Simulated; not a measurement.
Reactions of `CC(C)[O][Sn][Cl]`.

Program: an electronic-structure code. Geometries: PBE0-D4/def2-TZVP. ΔE: electronic, gas phase. CCSD(T)/CBS is the MP2 limit (def2-TZVPP, def2-QZVPP) plus CCSD(T) − MP2 in def2-TZVPP, frozen cores. This one scheme is used for every species. Functionals use def2-TZVPP. def2 core potentials past Kr. For Sn outer-core shells are correlated without core-valence functions, which leaves a few kJ/mol of doubt a bond. One conformer a species, not always the lowest.

| reaction | PBE-D4 (kJ/mol) | CCSD(T)/CBS(def2) (kJ/mol) |
| --- | --- | --- |
| `CC(C)[O][Sn][Cl]` + H–F → `CC(C)[O][Sn][F]` + HCl | 25 | 28 |
| `CC(C)[O][Sn][Cl]` + `C[O][SnH]([SH])[O]C` → `CC(C)[O][Sn][SH]` + `C[O][SnH]([Cl])[O]C` | 11 | 11 |
| `CC(C)[O][Sn][Cl]` + `C=CN(C)C` → `C[N](C)[Sn][Cl]` + `C=COC(C)C` | 45 | 43 |
| `CC(C)[O][Sn][Cl]` + HCl → `CC(C)Cl` + `[OH][Sn][Cl]` | -14 | -14 |
| `CC(C)[O][Sn][Cl]` + `FC(F)(F)C1=CC(C(F)(F)F)=[O+][Al-]([F])([Cl])[O]1` → `FC(F)(F)C1=CC(C(F)(F)F)=[O+][Sn-]([Cl])[O]1` + `CC(C)[O][Al]([F])[Cl]` | 44 | 40 |
| `CC(C)[O][Sn][Cl]` + H₂S → `CC(C)[O][Sn][SH]` + HCl | 37 | 40 |
| `CC(C)[O][Sn][Cl]` + `OB(S)Cl` → `CC(C)OB(S)Cl` + `[OH][Sn][Cl]` | 6 | 3 |
| `CC(C)[O][Sn][Cl]` + H₂O → `CC(C)[O][Sn][OH]` + HCl | 78 | 79 |
| `CC(C)[O][Sn][Cl]` + `CC(C)[SiH]` → `C[CH](C)[Sn][Cl]` + `CC(C)O[SiH]` | -25 | -45 |
| `CC(C)[O][Sn][Cl]` → `[OH][Sn][Cl]` + propene | 83 | 77 |

Largest T1 diagnostic: 0.017, for `C[N](C)[Sn][Cl]`.

Wall-clock times of runs on species here (2 to 16 atoms): CCSD(T)/def2-QZVPP single point (5 runs), 0.75 to 78 s each on 2 to 4 threads; PBE0-D4/def2-TZVP vibrational analysis (15 runs), 0.8 s to 3.9 min each on 2 to 11 threads, plus one NVIDIA H100 GPU for 2 of the runs. They ran on various AMD EPYC and Arm Neoverse processors (where recorded). Some hosts and some GPUs were shared with other jobs. The program was a development build.
